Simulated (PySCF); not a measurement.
Compounds:

A. SMILES FC(F)O[C@@H]1O[C@@H]1C1CC1
B. `FC1(F)OCC12COC2`
C. `CC(=O)c1ccpcc1C`

Spectrum 1. ¹H NMR (300 MHz, computed): δ 5.24 (m, 2H), 4.72 (m, 2H), 4.52 (s, 2H). ¹³C{¹H} NMR (computed): δ 131.4 (C), 75.2 (CH2), 73.9 (CH2), 53.9 (C).

Spectrum 2. ¹H NMR (300 MHz, computed): δ 9.13 (m, 1H), 9.13 (m, 1H), 8.37 (m, 1H), 2.89 (s, 3H), 2.68 (s, 3H). ¹³C{¹H} NMR (computed): δ 208.3 (C), 167.5 (CH), 161.8 (CH), 149.7 (C), 141.6 (C), 138.8 (CH), 32.5 (CH3), 29.5 (CH3).

Spectrum 3. ¹H NMR (300 MHz, computed): δ 6.64 (m, 1H), 4.74 (m, 1H), 1.87 (m, 1H), 0.90 (m, 1H), 0.80 (m, 1H), 0.65 (m, 1H), 0.43 (m, 1H), 0.21 (m, 1H). ¹³C{¹H} NMR (computed): δ 124.4 (CH), 75.5 (CH), 62.0 (CH), 11.0 (CH), 5.8 (CH2), 2.4 (CH2).

Equivalent nuclei averaged, a single conformation, gas phase, no relativistic terms. Geometry from GFN2-xTB; σ from GIAO-PBE0/pcSseg-1; PySCF 2.14.

δ = σ(ref) − σ, references computed at the same level: ¹H (31.72 ppm), ¹³C (186.93 ppm) against TMS. Splittings of carbon signals by F and P are missing where no couplings were computed. Where no couplings were computed, multiplicities follow the n + 1 count of equivalent neighbours, and m marks all less simple cases (inequivalent or close neighbours, rings, F or P nearby). Shifts are as computed. Against solution values, carbons near 30 ppm lie about +3 ppm off and those near 130 ppm about +5 ppm. Of 1211 compounds with measured shifts, 218 miss one by over three times the rms of a fit or turn the order of signals round; such compounds aren't used in these exercises.

Task: Match each spectrum to its structure.

Result: 1–B, 2–C, 3–A.

- Spectrum 1 (B): 4 ¹³C signals; δC 131.4 is a fully substituted sp3 carbon bonded to 2 F and O; δC 75.2 is an sp3 CH2 bonded to O.
- Spectrum 2 (C): 8 ¹³C signals; δC 208.3 is a ketone carbonyl carbon; δC 138.8 is an aromatic CH.
- Spectrum 3 (A): 6 ¹³C signals; δC 124.4 is an sp3 CH bonded to 2 F and O; δC 75.5 is an epoxide ring carbon.

Time and hardware: 3 timed runs behind this (PBE0/pcSseg-1 NMR shielding; inputs of 15 to 19 atoms) needed 25 to 60 s of wall time each, on one thread of Arm Neoverse V1 or Intel Xeon Platinum 8488C. The hosts were shared, so the times are rough.
